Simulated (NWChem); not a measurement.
|  | SMILES | formula | geometry optimised at |
|---|---|---|---|
| A | [SiH3][Be][SiH3] | BeSi2H6 | B3LYP/6-31G* (spherical d) |
| B | [SeH][Be][OH] | BeH2SeO | PBE0/def2-SVP |
| C | OB(Cl)C | CH4BClO | PBE0/def2-SVP |
| D | [OH][Al]([F])[AsH2] | AlAsH3OF | PBE-D3(BJ)/def2-SVP |

### Question
Rank by dipole moment, lowest first, as NWChem gives it at Hartree-Fock/def2-TZVP. Flexible species stand in one conformer each, which need not be the lowest.

### Answer
A (0.00 D), C (0.53 D), D (0.80 D), B (2.02 D)
